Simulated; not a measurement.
PBE against PBE0 for NTi. Each level is taken at its own relaxed geometries (where no basis is named, def2-TZVP; DFT functionals carry a dispersion term only where D3 is named; B3LYP without a tag has the VWN-RPA local term).

The structure compared is the lowest at PBE0 among those that both levels reach and that pass the checks made (modes over 15 cm⁻¹, clear bonding, no singlet with degenerate open orbitals and, where defined, T1 under 0.022 for singlets or 0.03 for open shells and <S²> within 0.1 of the pure value). Its geometry at PBE:

```xyz
2

Ti     0.0385    -0.0413    -0.7860
N     -0.0385     0.0413     0.7860
```
Charge 0, spin multiplicity 2.

```csv
quantity,B3LYP/6-31G*,PBE,r2SCAN,B3LYP (VWN5),PBE0
quartet above doublet (kcal/mol),36.4,37.8,28.4,30.9,…
mean N–Ti bond of the doublet (Å),1.543,1.576,1.569,1.557,…
highest mode of the doublet (cm⁻¹),1201,1090,1108,1147,…
```

### Question
Estimate the withheld PBE0 values from the levels shown.

### Answer

- quartet above doublet (kcal/mol), PBE0: 29.8
- mean N–Ti bond of the doublet (Å), PBE0: 1.543
- highest mode of the doublet (cm⁻¹), PBE0: 1180

PBE − PBE0: quartet above doublet (kcal/mol) +8.1; mean N–Ti bond of the doublet (Å) +0.033; highest mode of the doublet (cm⁻¹) -90.

Energy differences are electronic, without zero-point terms. Open shells are unrestricted. The multiplicity alone is fixed; the levels may sit in different spatial states. 

PBE0 is itself an approximate functional, so these are differences between two approximations. Differences are taken before rounding.
Like structures have the same bonds, angles within 12° and torsions within 30°; open shells and d-metal species must also agree within 0.045 Å and 12 % in the top mode, and such a diatomic may not be both longer by over 0.015 Å and stiffer by over 3 % at one level, to screen out the grossest mismatches of electronic state.
Bonds are judged by distance (1.2 times the sum of covalent radii, 1.32 for bridging hydrogen, 1.5 where pieces are held stiffly; atoms across a flat four-ring of two O, N, S or halogen bridges, and doubly bridged s-block atoms, are not joined).
